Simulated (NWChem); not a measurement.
System: GaH₅O₂; SMILES of its parts O.[OH][GaH2]

```xyz
8

Ga     0.2742     0.5041    -0.0001
H      0.7511     1.0466    -1.4008
H      0.8250     0.8213     1.4424
O     -1.5078    -0.1068     0.0678
H     -2.0280     0.1126    -0.7261
O      0.4763    -1.6513    -0.0775
H     -0.5325    -1.5323    -0.0289
H      0.7347    -2.0104     0.7939
```
Atoms are numbered in this order, from 1.

Computed with NWChem. Pople sets run with spherical d functions. Medium grid unless said otherwise, to which SCAN and Minnesota functionals are sensitive. All runs use the structure optimised with PBE-D3(BJ)/def2-SVP. Hybrids' shares of exact exchange are those that their runs print; pure functionals count as 0. The functionals differ in more than this share.

```csv
row,share of exact exchange,highest occupied level (eV)
PBE/6-31G*,0.00,-6.28
MN15-L/6-31G*,0.00,-6.95
B3LYP/6-31G*,0.20,-7.59
PW6B95/6-31G*,0.28,-7.97
M05-2X/6-31G*,0.56,withheld
```

Fit a straight line of the last column on the one before it, predict the withheld value, and compare with the run.


1. Means of the 4 shown rows: x = 0.120, y = -7.197. Slope Σ(x − x̄)(y − ȳ)/Σ(x − x̄)² = -0.2948/0.06080 = -4.849; intercept -6.616.
2. The shown rows scatter about the line by 0.237 (root mean square); the largest residual is +0.34, at PBE/6-31G*.
3. At x = 0.56 (M05-2X/6-31G*; beyond the shown range) the line gives -9.33.
4. The run gives -9.31, +0.02 from the line, 0.1 times the scatter.
